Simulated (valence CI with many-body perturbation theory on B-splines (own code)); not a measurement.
**E1 line list for Mt¹⁰³⁺**

Calculated by valence CI with perturbative core correlation (CI+MBPT): four valence electrons over a frozen Dirac-Fock core [He], radial functions for each j: 11 s, 11 p, 9 d, 7 f, 5 g, 2 h, 1 i, with the one-electron correlation potential Σ1, the two-electron term Σ2, the three-electron term Σ3, Breit, model QED; selected CI, second order for the rest (own B-spline code, finite nucleus).

No measured spectrum was set against this ion. As an estimate, large intervals hold to a few tenths of a per cent, small ones and those within an open d or f shell to about a per cent. Among the levels kept, up to 280 cm⁻¹ of a level comes from second order outside the variational space, and about a tenth of that is noise between levels of different J, which matters for small intervals.

Lines 151 to 200 of 207 in falling wavelength, among levels below 299610 × 10³ cm⁻¹, chosen from the strongest by gf and those to the six lowest levels. Wavelengths and rates use the calculated energies. Electric multipoles are in the length gauge, E1 and E2 with the static RPA response of the core. Weak lines are less certain than strong ones. Lines between different terms over intervals too small for the method are left out, as are lines whose strength nearly cancels. The highest levels of a list are the least certain.

Levels are named by their leading jj configuration (3d3/2^4 stands for four electrons in 3d with j = 3/2), which in mixed levels can hold well under half, so a name can repeat and another be missing. Letters in brackets count levels of one name in rising energy.

```tsv
λ vac (Å)	Upper	Lower	A (s⁻¹)	S (a.u.)
1.051	(2s^2 2p1/2 3d3/2) J=1	(2s^2 2p3/2^2) J=0	5.93e+09	1.02e-08
1.043	(2s^2 2p1/2 3d3/2) J=2	(2s^2 2p3/2^2) J=2	1.57e+10	4.39e-08
1.041	(2s^2 2p1/2 3d3/2) J=1	(2s^2 2p3/2^2) J=2	4.98e+07	8.32e-11
1.033	(2s 2p1/2^2 3d3/2) J=2	(2s 2p1/2 2p3/2^2) J=2 [a]	1.52e+10	4.12e-08
1.008	(2s 2p1/2^2 3p3/2) J=2	(2s^2 2p3/2^2) J=2	2.30e+07	5.82e-11
1.006	(2s 2p1/2^2 3p3/2) J=1	(2s^2 2p3/2^2) J=2	2.02e+09	3.05e-09
0.9923	(2s^2 2p1/2 3d5/2) J=3	(2s^2 2p3/2^2) J=2	2.65e+08	8.94e-10
0.9923	(2s^2 2p1/2 3d5/2) J=2	(2s^2 2p3/2^2) J=2	3.46e+09	8.33e-09
0.6915	(2s^2 2p1/2 3p1/2) J=1	(2s 2p1/2^2 2p3/2) J=1	5.28e+11	2.59e-07
0.6871	(2s^2 2p1/2 3p1/2) J=0	(2s 2p1/2^2 2p3/2) J=1	3.54e+13	5.68e-06
0.6854	(2s^2 2p1/2 3p1/2) J=1	(2s 2p1/2^2 2p3/2) J=2	1.02e+12	4.84e-07
0.6772	(2s 2p1/2^2 3s) J=1	(2s 2p1/2^2 2p3/2) J=1	3.13e+14	1.44e-04
0.6741	(2s 2p1/2^2 3s) J=0	(2s 2p1/2^2 2p3/2) J=1	1.83e+15	2.77e-04
0.6714	(2s 2p1/2^2 3s) J=1	(2s 2p1/2^2 2p3/2) J=2	1.61e+15	7.23e-04
0.6707	(2s^2 2p1/2 3s) J=1	(2s^2 2p1/2 2p3/2) J=2	1.60e+15	7.13e-04
0.6704	(2s^2 2p1/2 3s) J=0	(2s^2 2p1/2 2p3/2) J=1	1.92e+15	2.86e-04
0.6703	(2s^2 2p1/2 3s) J=1	(2s^2 2p1/2 2p3/2) J=1	3.18e+14	1.42e-04
0.6466	(2s 2p1/2^2 3p1/2) J=1	(2s^2 2p1/2 2p3/2) J=2	9.93e+11	3.98e-07
0.6462	(2s 2p1/2^2 3p1/2) J=1	(2s^2 2p1/2 2p3/2) J=1	3.03e+11	1.21e-07
0.6460	(2s 2p1/2^2 3p1/2) J=0	(2s^2 2p1/2 2p3/2) J=1	8.33e+12	1.11e-06
0.6207	(2p1/2 2p3/2^3) J=1	(2s 2p1/2^2 2p3/2) J=1	7.85e+11	2.78e-07
0.6204	(2p1/2 2p3/2^3) J=2	(2s 2p1/2^2 2p3/2) J=1	6.77e+10	3.99e-08
0.6192	(2s 2p1/2 2p3/2^2) J=1 [a]	(2s^2 2p1/2^2) J=0	5.64e+11	1.98e-07
0.6190	(2s 2p1/2 2p3/2^2) J=1 [b]	(2s^2 2p1/2^2) J=0	5.38e+10	1.89e-08
0.6189	(2s 2p3/2^3) J=2	(2s^2 2p1/2 2p3/2) J=2	1.13e+11	6.60e-08
0.6186	(2s 2p3/2^3) J=2	(2s^2 2p1/2 2p3/2) J=1	7.10e+10	4.15e-08
0.6158	(2p1/2 2p3/2^3) J=1	(2s 2p1/2^2 2p3/2) J=2	1.07e+11	3.69e-08
0.6155	(2p1/2 2p3/2^3) J=2	(2s 2p1/2^2 2p3/2) J=2	1.17e+11	6.75e-08
0.6140	(2s 2p3/2^3) J=1	(2s^2 2p1/2 2p3/2) J=2	1.12e+11	3.84e-08
0.6137	(2s 2p3/2^3) J=1	(2s^2 2p1/2 2p3/2) J=1	7.91e+11	2.71e-07
0.5954	(2s^2 2p1/2 3p3/2) J=2	(2s 2p1/2^2 2p3/2) J=1	8.06e+11	4.20e-07
0.5953	(2s^2 2p1/2 3p3/2) J=1	(2s 2p1/2^2 2p3/2) J=1	1.89e+11	5.89e-08
0.5909	(2s^2 2p1/2 3p3/2) J=2	(2s 2p1/2^2 2p3/2) J=2	1.41e+11	7.16e-08
0.5908	(2s^2 2p1/2 3p3/2) J=1	(2s 2p1/2^2 2p3/2) J=2	5.72e+10	1.75e-08
0.5778	(2s 2p1/2^2 3d3/2) J=1	(2s 2p1/2^2 2p3/2) J=1	1.02e+15	2.92e-04
0.5778	(2s 2p1/2^2 3d3/2) J=2	(2s 2p1/2^2 2p3/2) J=1	9.79e+13	4.66e-05
0.5736	(2s 2p1/2^2 3d3/2) J=1	(2s 2p1/2^2 2p3/2) J=2	2.14e+14	5.98e-05
0.5735	(2s 2p1/2^2 3d3/2) J=2	(2s 2p1/2^2 2p3/2) J=2	1.20e+15	5.59e-04
0.5732	(2s^2 2p1/2 3d3/2) J=2	(2s^2 2p1/2 2p3/2) J=2	1.16e+15	5.40e-04
0.5729	(2s^2 2p1/2 3d3/2) J=2	(2s^2 2p1/2 2p3/2) J=1	1.30e+14	6.05e-05
0.5725	(2s^2 2p1/2 3d3/2) J=1	(2s^2 2p1/2 2p3/2) J=2	2.10e+14	5.83e-05
0.5722	(2s^2 2p1/2 3d3/2) J=1	(2s^2 2p1/2 2p3/2) J=1	1.08e+15	2.99e-04
0.5623	(2s 2p1/2^2 3p3/2) J=2	(2s^2 2p1/2 2p3/2) J=2	4.93e+12	2.16e-06
0.5620	(2s 2p1/2^2 3p3/2) J=2	(2s^2 2p1/2 2p3/2) J=1	4.56e+13	2.00e-05
0.5619	(2s 2p1/2^2 3p3/2) J=1	(2s^2 2p1/2 2p3/2) J=2	4.21e+11	1.11e-07
0.5616	(2s 2p1/2^2 3p3/2) J=1	(2s^2 2p1/2 2p3/2) J=1	1.18e+12	3.09e-07
0.5616	(2s 2p1/2^2 3d5/2) J=2	(2s 2p1/2^2 2p3/2) J=1	6.78e+15	2.96e-03
0.5582	(2s 2p1/2^2 3d5/2) J=3	(2s 2p1/2^2 2p3/2) J=2	7.57e+15	4.55e-03
0.5576	(2s 2p1/2^2 3d5/2) J=2	(2s 2p1/2^2 2p3/2) J=2	7.04e+14	3.01e-04
0.5574	(2s^2 2p1/2 3d5/2) J=3	(2s^2 2p1/2 2p3/2) J=2	7.58e+15	4.54e-03
```

Timing: the run behind this needed 2.5 min (wall time) on one thread of Arm Neoverse V2. The host was shared with other jobs, which can slow a run.
